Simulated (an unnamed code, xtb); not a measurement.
# C2H2Ga: which of two structures lies lower

Structure I: `[H]/[C]=[CH]\[Ga]`, a doublet. Structure II: a doublet given by its coordinates. Both are isolated molecules in the gas phase, relaxed with B3LYP-D3(BJ)/6-311G**.

I (Å):

```yaml
atoms:
  - { symbol: C, position_ang: [-1.1593, 0.2743, 0.5311] }
  - { symbol: C, position_ang: [-1.4363, -0.8743, 1.0449] }
  - { symbol: Ga, position_ang: [0.0292, -2.0208, 0.0523] }
  - { symbol: H, position_ang: [-0.4591, 0.7047, -0.1772] }
  - { symbol: H, position_ang: [-2.1973, -1.1482, 1.7685] }
```

II (Å):

```json
{"atom": "C", "x (Å)": "-0.2189", "y (Å)": "-0.5953", "z (Å)": "-0.9732"}
{"atom": "C", "x (Å)": "0.3638", "y (Å)": "0.4803", "z (Å)": "-1.2685"}
{"atom": "Ga", "x (Å)": "1.5920", "y (Å)": "-0.4592", "z (Å)": "0.4083"}
{"atom": "H", "x (Å)": "0.4285", "y (Å)": "1.3794", "z (Å)": "-1.8613"}
{"atom": "H", "x (Å)": "-1.0218", "y (Å)": "-1.2996", "z (Å)": "-1.1252"}
```

Close contacts (Å): C1–C2 1.26, C1–Ga3 2.28, C2–Ga3 2.28, C1–H5 1.08, C2–H4 1.08.

Runs give these differences E(II) − E(I): GFN2-xTB −19.5 kJ/mol; HF/STO-3G −10.9 kJ/mol (at GFN2-xTB geometries); r2SCAN-D4/def2-SVP −7.1 kJ/mol (at GFN2-xTB geometries).

Problem. Estimate E(II) − E(I) at the level CCSD(T)/def2-SVP.

Solution. Calculated at CCSD(T)/def2-SVP: E(II) − E(I) = −9.8 kJ/mol, so structure II lies lower.

How the difference moves with the method:

| level | geometry | E(II) − E(I) (kJ/mol) | departure from the last row (kJ/mol) | job, with rough time for the two |
| --- | --- | --- | --- | --- |
| GFN2-xTB | GFN2-xTB | −19.5 | −9.7 | optimisation |
| HF/STO-3G | GFN2-xTB | −10.9 | −1.0 | single point, 12 s |
| r2SCAN-D4/def2-SVP | GFN2-xTB | −7.1 | +2.7 | single point, 6.6 s |
| B3LYP-D3(BJ)/6-311G** | B3LYP-D3(BJ)/6-311G** | −7.9 | +2.0 | optimisation, 57 s |
| HF/def2-SVP | B3LYP-D3(BJ)/6-311G** | +17.3 | +27.1 | part of the CCSD(T) run |
| MP2/def2-SVP | B3LYP-D3(BJ)/6-311G** | −43.6 | −33.8 | part of the CCSD(T) run |
| CCSD(T)/def2-SVP | B3LYP-D3(BJ)/6-311G** | −9.8 |  | single point, 15 s |

HF/def2-SVP puts the two in the other order. The largest departure from CCSD(T)/def2-SVP is that of MP2/def2-SVP, 33.8 kJ/mol. MP2 in a larger basis moves the difference by −1.7 kJ/mol, a step that isn't added because spin contamination makes open-shell MP2 unreliable in this search.

With harmonic frequencies from B3LYP-D3(BJ)/6-311G** (ideal gas, rigid rotor, one conformer each, 298.15 K, 1 atm): the zero-point term adds −1.0 kJ/mol; ΔH is −10.2 and ΔG −9.6 kJ/mol.

Open shells are spin-unrestricted, with notable spin contamination under HF/STO-3G, HF/def2-SVP, MP2/def2-SVP, CCSD(T)/def2-SVP. The correlated steps freeze 11 core orbitals; the filled d shell of Ga is correlated, in a basis made for valence electrons. Programs: unnamed code, xtb 6.7.1; the last row on 2 threads of AMD EPYC 7R43 64-Core Processor (Zen 3) on a shared host.
